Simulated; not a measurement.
Rn3+, 83 electrons, occupied as [Hg] 6p3.

Method: scalar-relativistic Kohn-Sham, PBE, spin-polarised, spherical densities, point nucleus; open shells are filled with parallel spins first; computed with a radial shooting solver on a logarithmic mesh with Libxc functionals.

Energy parts (hartree):
total: -23554.3961
kinetic: 27034.4133
electron-nucleus: -59025.4430
Hartree: 8855.2551
exchange-correlation: -418.6216

Orbitals (lengths in bohr, moments of r in powers of bohr):
[
 {"orbital": "1s up", "occ.": "1", "eigenvalue (hartree)": "-3626.593", "<1/r>": "109.5", "<r>": "0.01503", "<r^2>": "0.0003147"},
 {"orbital": "1s down", "occ.": "1", "eigenvalue (hartree)": "-3626.590", "<1/r>": "109.5", "<r>": "0.01503", "<r^2>": "0.0003147"},
 {"orbital": "2s up", "occ.": "1", "eigenvalue (hartree)": "-661.3256", "<1/r>": "25.75", "<r>": "0.06322", "<r^2>": "0.004747"},
 {"orbital": "2s down", "occ.": "1", "eigenvalue (hartree)": "-661.3243", "<1/r>": "25.75", "<r>": "0.06322", "<r^2>": "0.004747"},
 {"orbital": "2p up", "occ.": "3", "eigenvalue (hartree)": "-560.6830", "<1/r>": "22.18", "<r>": "0.05800", "<r^2>": "0.004119"},
 {"orbital": "2p down", "occ.": "3", "eigenvalue (hartree)": "-560.6808", "<1/r>": "22.18", "<r>": "0.05800", "<r^2>": "0.004119"},
 {"orbital": "3s up", "occ.": "1", "eigenvalue (hartree)": "-163.0638", "<1/r>": "9.526", "<r>": "0.1631", "<r^2>": "0.03045"},
 {"orbital": "3s down", "occ.": "1", "eigenvalue (hartree)": "-163.0620", "<1/r>": "9.526", "<r>": "0.1631", "<r^2>": "0.03045"},
 {"orbital": "3p up", "occ.": "3", "eigenvalue (hartree)": "-134.6192", "<1/r>": "8.506", "<r>": "0.1660", "<r^2>": "0.03196"},
 {"orbital": "3p down", "occ.": "3", "eigenvalue (hartree)": "-134.6171", "<1/r>": "8.506", "<r>": "0.1660", "<r^2>": "0.03196"},
 {"orbital": "3d up", "occ.": "5", "eigenvalue (hartree)": "-107.4376", "<1/r>": "7.949", "<r>": "0.1506", "<r^2>": "0.02652"},
 {"orbital": "3d down", "occ.": "5", "eigenvalue (hartree)": "-107.4357", "<1/r>": "7.949", "<r>": "0.1506", "<r^2>": "0.02652"},
 {"orbital": "4s up", "occ.": "1", "eigenvalue (hartree)": "-39.75618", "<1/r>": "4.126", "<r>": "0.3565", "<r^2>": "0.1434"},
 {"orbital": "4s down", "occ.": "1", "eigenvalue (hartree)": "-39.75314", "<1/r>": "4.126", "<r>": "0.3565", "<r^2>": "0.1434"},
 {"orbital": "4p up", "occ.": "3", "eigenvalue (hartree)": "-30.44729", "<1/r>": "3.679", "<r>": "0.3816", "<r^2>": "0.1654"},
 {"orbital": "4p down", "occ.": "3", "eigenvalue (hartree)": "-30.44405", "<1/r>": "3.680", "<r>": "0.3816", "<r^2>": "0.1654"},
 {"orbital": "4d up", "occ.": "5", "eigenvalue (hartree)": "-20.24175", "<1/r>": "3.318", "<r>": "0.3987", "<r^2>": "0.1832"},
 {"orbital": "4d down", "occ.": "5", "eigenvalue (hartree)": "-20.23813", "<1/r>": "3.318", "<r>": "0.3987", "<r^2>": "0.1831"},
 {"orbital": "4f up", "occ.": "7", "eigenvalue (hartree)": "-9.11902", "<1/r>": "2.951", "<r>": "0.4071", "<r^2>": "0.1962"},
 {"orbital": "4f down", "occ.": "7", "eigenvalue (hartree)": "-9.11501", "<1/r>": "2.952", "<r>": "0.4070", "<r^2>": "0.1961"},
 {"orbital": "5s up", "occ.": "1", "eigenvalue (hartree)": "-8.56305", "<1/r>": "1.792", "<r>": "0.7684", "<r^2>": "0.6604"},
 {"orbital": "5s down", "occ.": "1", "eigenvalue (hartree)": "-8.55429", "<1/r>": "1.792", "<r>": "0.7684", "<r^2>": "0.6603"},
 {"orbital": "5p up", "occ.": "3", "eigenvalue (hartree)": "-5.84652", "<1/r>": "1.544", "<r>": "0.8703", "<r^2>": "0.8514"},
 {"orbital": "5p down", "occ.": "3", "eigenvalue (hartree)": "-5.83763", "<1/r>": "1.545", "<r>": "0.8694", "<r^2>": "0.8492"},
 {"orbital": "5d up", "occ.": "5", "eigenvalue (hartree)": "-2.84756", "<1/r>": "1.224", "<r>": "1.073", "<r^2>": "1.316"},
 {"orbital": "5d down", "occ.": "5", "eigenvalue (hartree)": "-2.82881", "<1/r>": "1.231", "<r>": "1.065", "<r^2>": "1.294"},
 {"orbital": "6s up", "occ.": "1", "eigenvalue (hartree)": "-1.90673", "<1/r>": "0.7261", "<r>": "1.780", "<r^2>": "3.530"},
 {"orbital": "6s down", "occ.": "1", "eigenvalue (hartree)": "-1.82285", "<1/r>": "0.7361", "<r>": "1.766", "<r^2>": "3.482"},
 {"orbital": "6p up", "occ.": "3", "eigenvalue (hartree)": "-1.30956", "<1/r>": "0.5903", "<r>": "2.153", "<r^2>": "5.175"},
 {"orbital": "6p down", "occ.": "0", "eigenvalue (hartree)": "-1.21475", "<1/r>": "0.5900", "<r>": "2.163", "<r^2>": "5.240"}
]

The highest occupied level is 6p up at -35.635 eV. Spin moment in Bohr magnetons: 3. Summed over all electrons, <r^2> = 48.42 bohr^2, which gives a Langevin (diamagnetic) susceptibility term of -38.3 x 10^-6 cm^3/mol. For comparison, the ionisation energy in NIST's Atomic Spectra Database is 37 eV (theoretical). In exact Kohn-Sham theory the highest level is minus the ionisation energy, but local and semilocal functionals leave it too shallow, through self-interaction and a potential that decays too fast; potentials with the right tail come closer.

Beside tabulated values, note that scalar-relativistic runs lack spin-orbit coupling.

Cost: the run behind this took 0.78 s on one thread (processor not recorded).
